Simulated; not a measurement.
Calculated with an electronic-structure code (gas phase, PBE0-D4/def2-TZVP geometries, no zero-point term in ΔE). CBS: MP2 limit from def2 TZ/QZ plus the TZ coupled-cluster correction, frozen cores. DFT in def2-TZVPP. B3LYP here is the variant with VWN-RPA as its local correlation; programs differ in this. For Ga outer-core shells are correlated without core-valence functions, which leaves a few kJ/mol of doubt a bond. Scalar relativity is left out up to krypton. Each species was taken in one conformer, which may not be the lowest. Close contacts that the SMILES don't draw, and that count in the energies: S···Ga 2.84 Å in `[CH3][GaH][SiH2]S`.

`[CH3][AlH][SiH2]S` + `B[CH2][GaH][CH3]` → `[CH3][GaH][SiH2]S` + `B[CH2][AlH][CH3]`  (redistribution)

`[CH3][AlH][SiH2]S`:

Z-matrix (Å, degrees):
```
C
Al 1 1.952
H 1 1.092 2 113.7
H 1 1.095 2 110.5 3 121.7
H 1 1.096 2 110.1 3 -121.2
Si 2 2.462 1 120.8 3 2.6
H 2 1.591 1 120.1 3 -177.6
S 6 2.150 2 107.5 1 179.7
H 6 1.494 2 112.0 1 -59.4
H 6 1.494 2 112.0 1 58.9
H 8 1.344 6 96.5 2 -180.0
```

`B[CH2][GaH][CH3]`:

```xyz
12

B    -1.380   -1.235    0.219
C    -0.126   -1.429   -0.595
Ga    1.028    0.031    0.204
C     0.476    1.909    0.073
H    -2.184   -0.397   -0.084
H    -1.551   -1.843    1.241
H     0.455   -2.342   -0.470
H    -0.155   -1.086   -1.636
H     2.384   -0.434    0.849
H    -0.106    2.164    0.965
H    -0.169    2.074   -0.792
H     1.328    2.587    0.026
```

`[CH3][GaH][SiH2]S`:

Z-matrix (Å, degrees):
```
C
Ga 1 1.967
H 1 1.091 2 110.8
H 1 1.090 2 111.6 3 -121.7
H 1 1.094 2 109.2 3 118.8
Si 2 2.364 1 119.6 3 131.6
S 2 2.844 1 108.8 3 78.2
H 2 1.572 1 124.2 3 -39.0
H 6 1.487 2 120.1 1 6.7
H 6 1.488 2 128.5 1 166.4
H 7 1.344 2 83.2 1 -146.2
```

`B[CH2][AlH][CH3]`:

```xyz
12

B    -1.016   -1.080    1.303
C     0.343   -0.437    1.389
Al    0.239    0.950   -0.038
C     0.413    0.463   -1.913
H    -1.236   -1.945    0.499
H    -1.933   -0.671    1.961
H     0.585    0.139    2.285
H     1.190   -1.023    1.014
H     0.100    2.465    0.415
H     1.232    1.009   -2.394
H    -0.498    0.736   -2.459
H     0.580   -0.606   -2.062
```

| level | ΔE (kJ/mol) | difference from CCSD(T)/CBS |
| --- | --- | --- |
| PBE-D4 | -29.2 | -9.2 |
| r2SCAN-D4 | -30.7 | -10.7 |
| PBE0-D4 | -24.3 | -4.3 |
| B3LYP-D4 | -23.6 | -3.6 |
| ωB97X-V | -18.3 | 1.7 |
| ωB97M-V | -28.0 | -8.0 |
| B2PLYP | -20.2 | -0.2 |
| PBE | -26.4 | -6.4 |
| r2SCAN | -30.1 | -10.1 |
| PBE0 | -21.9 | -1.9 |
| B3LYP | -19.1 | 0.9 |
| HF/def2-TZVPP | -0.1 | 19.9 |
| MP2/def2-TZVPP | -22.1 | -2.1 |
| SCS-MP2/def2-TZVPP | -17.1 | 2.9 |
| CCSD/def2-TZVPP | -15.2 | 4.8 |
| CCSD(T)/def2-TZVPP | -19.2 | 0.8 |
| HF/def2-QZVPP | 0.2 | 20.2 |
| MP2/def2-QZVPP | -22.4 | -2.4 |
| SCS-MP2/def2-QZVPP | -17.1 | 2.9 |
| HF/CBS(def2) | 0.2 | 20.2 |
| MP2/CBS(def2) | -22.9 | -2.9 |
| CCSD/CBS(def2) | -16.0 | 4.0 |
| CCSD(T)/CBS | -20.0 | 0 |

Largest T1 diagnostic among the species: 0.013.

In def2-TZVPP, CCSD(T) changes the Hartree–Fock value by −19.1 kJ/mol (the triples alone add −4.0 kJ/mol) and MP2 changes it by −21.9 kJ/mol. From PBE to PBE0 (25 % exact exchange), in def2-TZVPP and without D4, ΔE moves by +4.5 kJ/mol. The D4 term adds −4.5 kJ/mol with B3LYP and −2.4 kJ/mol with PBE0; it sums over pairs of atoms, weighted by their polarisabilities, and B3LYP, whose exchange is more repulsive, gets the larger term.

CCSD(T)/CBS has its own doubt, a few kJ/mol and more with outer-core shells, so smaller differences from it don't rank the levels.

Wall times of runs on species here (11 to 12 atoms): PBE-D4/def2-TZVPP single point (4 runs), 1.4 to 2.6 s each on 2 to 4 threads; B97M-V/def2-TZVPP single point, 4.5 s on 2 threads; r2SCAN-D4/def2-TZVPP single point (4 runs), 2.3 to 4.9 s each on 2 to 4 threads; wB97M-V/def2-TZVPP single point (4 runs), 6 to 12 s each on 2 to 4 threads; PBE0-D4/def2-TZVP relaxation (4 runs), 21 to 85 s each on 2 to 4 threads; CCSD(T)/def2-TZVPP single point (4 runs), 89 s to 2.6 min each on 2 to 4 threads. They ran on various AMD EPYC and Arm Neoverse processors. The hosts were shared, so the times are rough. The program was a development build.
